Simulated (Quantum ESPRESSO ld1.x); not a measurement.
ld1.x (Quantum ESPRESSO 7.5) input

```
 &input
    atom='Ce',
    iswitch=1,
    rel=2,
    dft='RXC-VWN',
    config='[Xe]',
    rel_dist='average',
    verbosity='high',
    lsmall=.true.,
    prefix='ld1',
    max_out_wfc=37,
    file_charge='ld1.rho',
 /
```

Command: `OMP_NUM_THREADS=1 ld1.x < ld1.in > ld1.out`

It prints (banner and zero overlaps left out):

```
     Program LD1 v.7.5 starts

     --------------------------- All-electron run ----------------------------

     dirac relativistic calculation

     atomic number is 58.00
     dft =RXC-VWN   lsd =0 sic =0 latt =0  beta=0.20 tr2=1.0E-14
     Exchange-correlation= RXC-VWN
                           (   3   2   0   0   0   0   0)
     mesh =2085 r(mesh) = 100.64072 a.u. xmin = -8.00 dx = 0.00800
     1 Ry =  13.60569312 eV, c = 137.03599908

     n l j   nl                  e(Ry)          e(Ha)          e(eV)
     Spin orbit split results
     1 0 0.5 1S 1( 2.00)   -2942.319007026   -1471.159503513 -40032.2894795
     2 0 0.5 2S 1( 2.00)    -474.359688887    -237.179844444  -6453.9923569
     2 1 0.5 2P 1( 2.00)    -448.581147565    -224.290573782  -6103.2574345
     2 1 1.5 2P 1( 4.00)    -416.101828727    -208.050914363  -5661.3537896
     3 0 0.5 3S 1( 2.00)    -104.849533151     -52.424766576  -1426.5505721
     3 1 0.5 3P 1( 2.00)     -93.835472885     -46.917736443  -1276.6966481
     3 1 1.5 3P 1( 4.00)     -87.451589017     -43.725794508  -1189.8394833
     4 0 0.5 4S 1( 2.00)     -23.795707424     -11.897853712   -323.7570929
     4 1 0.5 4P 1( 2.00)     -19.683416124      -9.841708062   -267.8065194
     4 1 1.5 4P 1( 4.00)     -18.286204092      -9.143102046   -248.7964813
     3 2 1.5 3D 1( 4.00)     -68.035804195     -34.017902098   -925.6742733
     3 2 2.5 3D 1( 6.00)     -66.658291913     -33.329145956   -906.9322639
     5 0 0.5 5S 1( 2.00)      -5.800022083      -2.900011042    -78.9133206
     5 1 0.5 5P 1( 2.00)      -4.590933493      -2.295466747    -62.4628323
     5 1 1.5 5P 1( 4.00)      -4.349941884      -2.174970942    -59.1839744
     4 2 1.5 4D 1( 4.00)     -11.487388560      -5.743694280   -156.2938835
     4 2 2.5 4D 1( 6.00)     -11.238998900      -5.619499450   -152.9143700
     Averaged results
     1 0     1S 1( 2.00)   -2942.319007026   -1471.159503513 -40032.2894795
     2 0     2S 1( 2.00)    -474.359688887    -237.179844444  -6453.9923569
     2 1     2P 1( 6.00)    -426.928268340    -213.464134170  -5808.6550046
     3 0     3S 1( 2.00)    -104.849533151     -52.424766576  -1426.5505721
     3 1     3P 1( 6.00)     -89.579550306     -44.789775153  -1218.7918716
     4 0     4S 1( 2.00)     -23.795707424     -11.897853712   -323.7570929
     4 1     4P 1( 6.00)     -18.751941436      -9.375970718   -255.1331606
     3 2     3D 1(10.00)     -67.209296826     -33.604648413   -914.4290676
     5 0     5S 1( 2.00)      -5.800022083      -2.900011042    -78.9133206
     5 1     5P 1( 6.00)      -4.430272420      -2.215136210    -60.2769270
     4 2     4D 1(10.00)     -11.338354764      -5.669177382   -154.2661754

     final scf error:  9.6E-15 reached in  27 iterations

     Etot =  -17684.250248 Ry,   -8842.125124 Ha, -240606.481983 eV

     Ekin =   18916.154806 Ry,    9458.077403 Ha,  257367.397363 eV
     Encl =  -42890.885966 Ry,  -21445.442983 Ha, -583560.232224 eV
     Eh   =    6666.357153 Ry,    3333.178577 Ha,   90700.409674 eV
     Exc  =    -375.876242 Ry,    -187.938121 Ha,   -5114.056796 eV

     normalization and overlap integrals

     s(1S/1S) =  1.000000  <r> =   0.0247  <r2> =    0.0008  r(max) =   0.0158
     LC norm =  0.95422920 + SC norm =  0.04577080 =  1.00000000
     s(2S/2S) =  1.000000  <r> =   0.1051  <r2> =    0.0131  r(max) =   0.0896
     LC norm =  0.99004964 + SC norm =  0.00995036 =  1.00000000
     s(2P/2P) =  1.000000  <r> =   0.0882  <r2> =    0.0096  r(max) =   0.0683
     LC norm =  0.99000257 + SC norm =  0.00999743 =  1.00000000
     s(2P/2P) =  1.000000  <r> =   0.0944  <r2> =    0.0108  r(max) =   0.0734
     LC norm =  0.99059971 + SC norm =  0.00940029 =  1.00000000
     s(3S/3S) =  1.000000  <r> =   0.2793  <r2> =    0.0892  r(max) =   0.2555
     LC norm =  0.99695354 + SC norm =  0.00304646 =  1.00000000
     s(3P/3P) =  1.000000  <r> =   0.2688  <r2> =    0.0840  r(max) =   0.2416
     LC norm =  0.99700724 + SC norm =  0.00299276 =  1.00000000
     s(3P/3P) =  1.000000  <r> =   0.2809  <r2> =    0.0915  r(max) =   0.2535
     LC norm =  0.99717298 + SC norm =  0.00282702 =  1.00000000
     s(4S/4S) =  1.000000  <r> =   0.6367  <r2> =    0.4576  r(max) =   0.5919
     LC norm =  0.99904652 + SC norm =  0.00095348 =  1.00000000
     s(4P/4P) =  1.000000  <r> =   0.6543  <r2> =    0.4869  r(max) =   0.6014
     LC norm =  0.99911068 + SC norm =  0.00088932 =  1.00000000
     s(4P/4P) =  1.000000  <r> =   0.6813  <r2> =    0.5276  r(max) =   0.6260
     LC norm =  0.99916543 + SC norm =  0.00083457 =  1.00000000
     s(3D/3D) =  1.000000  <r> =   0.2517  <r2> =    0.0748  r(max) =   0.2042
     LC norm =  0.99728822 + SC norm =  0.00271178 =  1.00000000
     s(3D/3D) =  1.000000  <r> =   0.2555  <r2> =    0.0769  r(max) =   0.2059
     LC norm =  0.99733649 + SC norm =  0.00266351 =  1.00000000
     s(5S/5S) =  1.000000  <r> =   1.4595  <r2> =    2.3830  r(max) =   1.3385
     LC norm =  0.99976530 + SC norm =  0.00023470 =  1.00000000
     s(5P/5P) =  1.000000  <r> =   1.5981  <r2> =    2.8686  r(max) =   1.4500
     LC norm =  0.99980296 + SC norm =  0.00019704 =  1.00000000
     s(5P/5P) =  1.000000  <r> =   1.6624  <r2> =    3.1017  r(max) =   1.5092
     LC norm =  0.99981621 + SC norm =  0.00018379 =  1.00000000
     s(4D/4D) =  1.000000  <r> =   0.7320  <r2> =    0.6207  r(max) =   0.6463
     LC norm =  0.99930538 + SC norm =  0.00069462 =  1.00000000
     s(4D/4D) =  1.000000  <r> =   0.7414  <r2> =    0.6365  r(max) =   0.6515
     LC norm =  0.99931971 + SC norm =  0.00068029 =  1.00000000

     LC charge = 53.76526419 + SC charge =  0.23473581 = 54.00000000

     ------------------------ End of All-electron run ------------------------
```

Run on one thread of a shared host, so times are rough (Intel(R) Xeon(R) Processor @ 2.60GHz): 0.65 s of CPU time, 0.68 s wall, 27 iterations on 2085 mesh points.
